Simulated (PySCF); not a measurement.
**Unknowns**

- geometry: GFN2-xTB
- PBE0/pcSseg-1 with gauge-including orbitals
- code: PySCF
- one conformer, relativity neglected, equivalent nuclei averaged, no solvent

References, each an isolated molecule treated in the same way: ¹H (31.72 ppm) and ¹³C (186.93 ppm) against TMS. Splittings of carbon signals by F and P are missing where no couplings were computed. Where no couplings were computed, multiplicities follow the n + 1 count of equivalent neighbours, and m marks all less simple cases (inequivalent or close neighbours, rings, F or P nearby). Shifts are as computed. Against solution values, carbons near 30 ppm lie about +3 ppm off and those near 130 ppm about +5 ppm. Of 1211 compounds with measured shifts, 218 miss one by over three times the rms of a fit or turn the order of signals round; such compounds aren't used in these exercises.

Problem. C₈H₁₂. ¹H NMR (400 MHz, computed): δ 6.48 (d, 1H), 6.04 (m, 1H), 5.78 (m, 1H), 5.51 (m, 1H), 5.45 (m, 1H), 5.39 (m, 1H), 5.37 (m, 1H), 3.15 (d, 2H), 1.98 (d, 3H). ¹³C{¹H} NMR (computed): δ 153.8 (C), 147.3 (CH), 141.0 (CH), 133.7 (CH), 126.1 (CH2), 122.8 (CH2), 45.0 (CH2), 19.2 (CH3). Identify the compound.

Solution. SMILES C=CCC(=C)/C=C\C. Rings plus π bonds: 3 (no ring in the answer). 8 carbon signals for 8 carbons: no two carbons are equivalent. Carbon types of the structure: 1 × C, 3 × CH, 3 × CH2, 1 × CH3, which accounts for all hydrogens. δC 153.8: fully substituted alkene carbon; the olefinic region. δC 147.3, 141.0, 133.7: alkene CH; an sp2 carbon of a C=C bond. δC 126.1, 122.8: terminal =CH2 carbon; an sp2 carbon of a C=C bond. δH 5.51, 5.45, 5.39, 5.37: hydrogen on a terminal =CH2 carbon; a vinylic proton, deshielded by the sp2 carbon and the C=C anisotropy.

The data come from this structure; uniqueness wasn't tested.

Problem. C₇H₁₂F₂O. ¹H NMR (400 MHz, computed): δ 6.49 (m, 1H), 4.21 (m, 1H), 2.20 (m, 2H), 1.84 (m, 2H), 1.66 (m, 1H), 1.41 (m, 2H), 1.27 (m, 2H), 1.08 (m, 1H). ¹³C{¹H} NMR (computed): δ 122.6 (CH), 77.0 (CH), 37.6 (CH2), 29.2 (CH2), 28.7 (CH2). Give a structure.

Solution. `FC(F)OC1CCCCC1`. The formula gives 1 degree of unsaturation (1 ring in the answer). 5 carbon signals for 7 carbons: some carbons are equivalent by symmetry or fast rotation. Carbon types of the structure: 2 × CH, 5 × CH2, which accounts for all hydrogens. δC 122.6: sp3 CH bonded to 2 F and O; 3 electronegative neighbours deshield it. δC 77.0: sp3 CH bonded to O; deshielded by the electronegative neighbour. δH 6.49: hydrogen on an sp3 CH bonded to 2 F and O; its carbon carries F and O, an electronegative neighbour. δH 4.21: hydrogen on an sp3 CH bonded to O; its carbon carries O, hence the downfield position.

This is the structure that produced the data.

Timing: of two timed runs behind this (PBE0/pcSseg-1 NMR shielding; inputs of 20 to 22 atoms), the shorter took 26 s of wall time and the longer 50 s, on one thread of AMD EPYC 7R43 (where recorded). Some hosts were shared, so the times are rough.
